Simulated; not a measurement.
`C[C@H]1O[C@@H]1Br` + H₂ → `BrC1CO1` + CH₄ at 298.15 K and 1 bar (hydrogenolysis of a C–C bond).

Calculated with an electronic-structure code (gas phase, PBE0-D4/def2-TZVP geometries, no zero-point term in ΔE). CCSD(T)/CBS is the MP2 limit (def2-TZVPP, def2-QZVPP) plus CCSD(T) − MP2 in def2-TZVPP, frozen cores. This one scheme is used for every species. For Br outer-core shells are correlated without core-valence functions, which leaves a few kJ/mol of doubt a bond. Scalar relativity is left out up to krypton.

```json
{"species": "`C[C@H]1O[C@@H]1Br`", "CCSD(T)/CBS energy (Eh)": "-2765.61403", "H − E (kJ/mol)": "216.6", "S (J/(mol·K))": "322.5"}
{"species": "H₂", "CCSD(T)/CBS energy (Eh)": "-1.17544", "H − E (kJ/mol)": "35.1", "S (J/(mol·K))": "130.4"}
{"species": "`BrC1CO1`", "CCSD(T)/CBS energy (Eh)": "-2726.34478", "H − E (kJ/mol)": "139.6", "S (J/(mol·K))": "290.5"}
{"species": "CH₄", "CCSD(T)/CBS energy (Eh)": "-40.46206", "H − E (kJ/mol)": "127.4", "S (J/(mol·K))": "186.2"}
```

H − E and S are ideal-gas, rigid-rotor, harmonic terms from PBE0-D4/def2-TZVP, for one conformer and one mirror image of each species. For small species the MP2-based limit differs from directly extrapolated CCSD(T) by up to some mEh (0.8 for H₂); such offsets cancel only in part. 1 Eh = 2625.50 kJ/mol, R = 8.31446 J/(mol·K).

Task: By hand: ΔE, ΔH, ΔS and ΔG.

Result: ΔE = (-2726.34478) + (-40.46206) − (-2765.61403) − (-1.17544) = -0.01737 Eh = -45.6 kJ/mol. Δ(H − E) = 139.6 + 127.4 − 216.6 − 35.1 = 15.3, so ΔH = -30.3 kJ/mol. ΔS = 290.5 + 186.2 − 322.5 − 130.4 = 23.8 J/(mol·K). ΔG = -30.3 − 298.15 × (23.8)/1000 = -37.4 kJ/mol.

Task: By hand: the equilibrium constant, and the temperature at which ΔG would vanish if ΔH and ΔS stayed fixed.

Result: log₁₀ K = −ΔG/(RT ln 10) = 6.6. ΔH and −TΔS have one sign here, so there is no such temperature.

ΔH outweighs TΔS. A doubt of 5 kJ/mol in ΔE shifts log₁₀ K by 0.9 here. Other conformers and mirror images would add mixing entropy, several J/(mol·K) or more a flexible species. These are equilibria of isolated gas molecules and say nothing of rates. Largest T1 diagnostic: 0.010 (customary marks: 0.02 for closed shells, 0.045 for open ones).

Wall times of runs on species here (2 to 10 atoms): PBE0-D4/def2-TZVPP single point (4 runs), 0.05 to 3.1 s each on 2 to 4 threads; CCSD(T)/def2-QZVPP single point (2 runs), 0.15 to 4.8 s each on 2 threads; PBE0-D4/def2-TZVP relaxation (4 runs), 0.15 to 28 s each on 2 to 4 threads; MP2/def2-QZVPP single point (2 runs), 9.5 to 20 s each on 2 to 4 threads; PBE0-D4/def2-TZVP vibrational analysis (4 runs), 0.15 s to 1.9 min each on 2 to 4 threads; CCSD(T)/def2-TZVPP single point (4 runs), 0.1 to 96 s each on 2 to 4 threads. They ran on AMD EPYC 9R45 or Arm Neoverse V1 (where recorded). Some hosts were shared, so the times are rough. The program was a development build.
